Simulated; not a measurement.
Reactions of C2H4BClS, SMILES `C=CB(S)Cl`.

Computed with an electronic-structure code on PBE0-D4/def2-TZVP structures; ΔE is electronic, products minus reactants. CCSD(T)/CBS is the MP2 limit (def2-TZVPP, def2-QZVPP) plus CCSD(T) − MP2 in def2-TZVPP, frozen cores. This one scheme is used for every species, atoms too. DFT in def2-TZVPP. B3LYP here is the variant with VWN-RPA as its local correlation; programs differ in this. No spin–orbit coupling; open shells (•) take unrestricted orbitals. Spin–orbit coupling would lower the free atoms: a little for B, C, Cl, S. Elements past krypton have def2 core potentials. For Sn outer-core shells are correlated without core-valence functions, so the limit isn't a true one: a few kJ/mol of doubt a bond, and 10 to 20 or more in all where bonds break to atoms. One conformer a species, not always the lowest.

```
                                                                    reaction  B3LYP-D4 (kcal/mol)  HF/CBS(def2) (kcal/mol)
      `C=CB(S)Cl` + `CC(C)[O][AlH][Cl]` → `CC(C)OB(S)Cl` + `C=[CH][AlH][Cl]`                  6.9                      6.2
                           `C=CB(S)Cl` + `O=CSC=S` → `S=CB(S)Cl` + `C=CSC=O`                  8.5                      9.0
                                       `C=CB(S)Cl` + H₂O → `OB(S)Cl` + `C=C`                -23.6                    -27.7
                       `C=CB(S)Cl` + `FC[SiH2]F` → `C=CB(S)[SiH2]F` + `FCCl`                 33.5                     36.4
                           `C=CB(S)Cl` + `O[SiH3]` → `[SiH3]OB(S)Cl` + `C=C`                -23.8                    -27.0
                                                   `C=CB(S)Cl` → `BSC(=C)Cl`                 48.0                     52.8
                                                    `C=CB(S)Cl` → `SB1CC1Cl`                 48.5                     52.6
                                      `C=CB(S)Cl` + CH₃OH → `C=COC` + `SBCl`                 13.5                     13.3
                                   `C=CB(S)Cl` → B• + 2 C• + Cl• + 4 H• + S•                844.2                    633.0
`C=CB(S)Cl` + `[F][Sn]([F])([F])[F]` → `FB(S)Cl` + `C=[CH][Sn]([F])([F])[F]`                -19.5                    -19.1
```

(1) Give the CCSD(T)/CBS values in the same order. (Best estimate.)

Largest T1 diagnostic: 0.019, for `O=CSC=S`.

Answers

(1) The calculation gave: 6.4, 7.7, -22.3, 34.2, -22.9, 49.0, 48.9, 15.2, 841.4, -18.6 kcal/mol.

Wall times of runs on species here (3 to 15 atoms): PBE0-D4/def2-TZVPP single point (23 runs), 0.2 to 12 s each on 2 to 4 threads, plus one NVIDIA H100 GPU for one of the runs; MP2/def2-QZVPP single point (18 runs), 4.3 to 39 s each on 2 to 4 threads, plus one NVIDIA H100 GPU for 2 of the runs; PBE0-D4/def2-TZVP relaxation (22 runs), 0.8 to 91 s each on 2 to 4 threads, plus one NVIDIA H100 GPU for 2 of the runs; PBE0-D4/def2-TZVP vibrational analysis (20 runs), 0.8 s to 3.2 min each on 2 to 4 threads, plus one NVIDIA H100 GPU for one of the runs. They ran on various AMD EPYC, Arm Neoverse and Intel Xeon processors (where recorded). Some hosts and some GPUs were shared, so the times are rough. The program was a development build.
